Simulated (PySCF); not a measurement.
# What settings do to a single point of Ra(CH3)2

The sound run of Ra(CH3)2 (singlet) uses PySCF 2.14.0, RKS PBE, Ra CRENBL with ECP78, C def2-SVP, H def2-SVP; non-relativistic Hamiltonian with scalar-relativistic core potentials where named; density fitting; no spin-orbit coupling, grid (50, 194), threshold 1e-8 Eh and 55 cycles, at the relaxed geometry:

```xyz
9

Ra   -0.2692   -1.6436   -0.0007
C     0.0240    0.1179    2.0925
H    -0.7966    0.0654    2.8488
H     0.9721   -0.0308    2.6647
H     0.0469    1.1712    1.7274
C     0.0190    0.1142   -2.0964
H    -0.8350    0.8297   -2.1705
H     0.9282    0.7482   -1.9645
H     0.1121   -0.3642   -3.1012
```

There Ra1 has a Mulliken charge of 0.97 e and the dipole about the centre of mass is 5.83 D. Each run below changes one thing and starts from free metal ions and neutral atoms unless it says otherwise; with 55 cycles, smearing, a level shift and second-order steps follow where DIIS fails, and their cycles count. Energy shifts count from the sound run.

```csv
change,outcome,cycles,energy shift (eV),largest force component (eV/Å),charge on Ra1 (e),dipole about the centre of mass (D)
"grid (40, 110)",converged,10,-0.0011,0.03,0.97,5.83
"H9 put 1.1 Å from Ra1, limit 87 cycles",converged,16,19.89,52.60,1.40,5.03
threshold 0.0001,converged,8,0.0000,0.01,0.97,5.83
start from a density of up to 30 smeared cycles (not counted),converged,9,0.0000,0.02,0.97,5.83
all coordinates × 0.94,converged,10,0.65,2.38,0.98,4.89
```

Task: How does the run with this change end: spin (2S) set to 12, limit 81 cycles?

Result: outcome converged, cycles 19, energy shift (eV) 49.19, largest force component (eV/Å) 9.70, charge on Ra1 (e) -0.97, dipole about the centre of mass (D) 0.93.

Unsound on purpose, so not properties of the compound: spin (2S) set to 12, limit 81 cycles; H9 put 1.1 Å from Ra1, limit 87 cycles.

Forces carry noise of the integration grid, about 0.01 to 0.03 eV/Å.

A frequency check found unstable modes (1, the lowest at -43 cm⁻¹), so the relaxed geometry is probably a saddle point.

Cost: 8 timed runs behind this (inputs of 9 atoms) took 3 to 78 s of wall time each (median 4.2 s), on 2 threads of Arm Neoverse V1. The hosts were shared with other jobs.
